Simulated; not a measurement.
Values are calculated unless marked as measured or tabulated.
Np X, configuration [Hg] 5f1 6p3 (the NIST ground configuration).

Level of theory: non-relativistic Kohn-Sham, r2SCAN, spin-polarised, spherical densities, point nucleus; open shells are filled with parallel spins first (spin-orbit coupling, left out, can overturn this in heavy ions); meta-GGA in the generalised Kohn-Sham scheme; relativity is left out, which matters for an element this heavy (a radial shooting solver on a logarithmic mesh with Libxc functionals).

Energy parts (eV):
total: -716122.46
kinetic: 715987.95
electron-nucleus: -1687750.32
Hartree: 267578.12
exchange-correlation: -11938.22

Orbitals (lengths in bohr, moments of r in powers of bohr; r(90%) holds 90 % of the orbital's charge):
| orbital | occ. | eigenvalue (eV) | <r> | <r^2> | r(90%) | <r^4> |
|---|---|---|---|---|---|---|
| 1s up | 1 | -102969.4 | 0.01626 | 0.0003532 | 0.0289 | 3.142e-07 |
| 1s down | 1 | -102969.1 | 0.01626 | 0.0003532 | 0.0289 | 3.142e-07 |
| 2s up | 1 | -18036.78 | 0.06802 | 0.005419 | 0.104 | 0.00004909 |
| 2s down | 1 | -18036.74 | 0.06802 | 0.005419 | 0.104 | 0.00004909 |
| 2p up | 3 | -17453.90 | 0.05737 | 0.003979 | 0.0924 | 0.00003043 |
| 2p down | 3 | -17453.72 | 0.05737 | 0.003979 | 0.0924 | 0.00003043 |
| 3s up | 1 | -4669.688 | 0.1691 | 0.03258 | 0.246 | 0.001572 |
| 3s down | 1 | -4669.347 | 0.1691 | 0.03257 | 0.246 | 0.001572 |
| 3p up | 3 | -4384.874 | 0.1604 | 0.02972 | 0.238 | 0.001364 |
| 3p down | 3 | -4384.494 | 0.1604 | 0.02972 | 0.238 | 0.001364 |
| 3d up | 5 | -3853.502 | 0.1390 | 0.02249 | 0.214 | 0.0008702 |
| 3d down | 5 | -3853.184 | 0.1390 | 0.02248 | 0.214 | 0.0008701 |
| 4s up | 1 | -1288.360 | 0.3597 | 0.1455 | 0.512 | 0.02999 |
| 4s down | 1 | -1288.125 | 0.3597 | 0.1454 | 0.511 | 0.02997 |
| 4p up | 3 | -1155.649 | 0.3591 | 0.1460 | 0.516 | 0.03084 |
| 4p down | 3 | -1155.362 | 0.3591 | 0.1459 | 0.516 | 0.03081 |
| 4d up | 5 | -908.6578 | 0.3552 | 0.1448 | 0.523 | 0.03201 |
| 4d down | 5 | -908.3085 | 0.3552 | 0.1447 | 0.523 | 0.03197 |
| 4f up | 7 | -567.6807 | 0.3413 | 0.1357 | 0.526 | 0.03234 |
| 4f down | 7 | -567.2250 | 0.3412 | 0.1356 | 0.525 | 0.03227 |
| 5s up | 1 | -382.0417 | 0.7374 | 0.6058 | 1.04 | 0.5096 |
| 5s down | 1 | -380.6137 | 0.7372 | 0.6053 | 1.03 | 0.5072 |
| 5p up | 3 | -329.6865 | 0.7661 | 0.6566 | 1.08 | 0.6081 |
| 5p down | 3 | -328.2090 | 0.7653 | 0.6548 | 1.08 | 0.6023 |
| 5d up | 5 | -237.5963 | 0.8406 | 0.7981 | 1.21 | 0.9358 |
| 5d down | 5 | -235.8618 | 0.8370 | 0.7902 | 1.20 | 0.9113 |
| 5f up | 1 | -129.8434 | 1.060 | 1.294 | 1.59 | 2.677 |
| 5f down | 0 | -127.0132 | 1.043 | 1.250 | 1.56 | 2.483 |
| 6s up | 1 | -146.9407 | 1.477 | 2.408 | 2.05 | 7.808 |
| 6s down | 1 | -141.1711 | 1.475 | 2.407 | 2.05 | 7.850 |
| 6p up | 3 | -128.6397 | 1.568 | 2.721 | 2.18 | 10.01 |
| 6p down | 0 | -122.8859 | 1.569 | 2.725 | 2.18 | 10.07 |

The highest occupied level is 6p up at -128.64 eV. The density falls to 0.001 e/bohr^3 at r = 2.92 bohr. Virial ratio -V/T = 2.00019. The spin density at the nucleus is -2.153 e/bohr^3 (1s -0.824, 2s 0.079, 3s 0.029, 4s 0.620, 5s 0.485, 6s -2.542). The electron density at the nucleus is 5.808e+05 e/bohr^3. Spin moment in Bohr magnetons: 4. For comparison, the ionisation energy in NIST's Atomic Spectra Database is 136 eV (theoretical). In exact Kohn-Sham theory the highest level is minus the ionisation energy; the functional's error, spin-orbit coupling or QED terms that a run lacks, the filling of open shells and the uncertainty of a tabulated value can all part the two.

Timing: the calculation behind this took 0.29 s of wall time on one thread (processor not recorded).
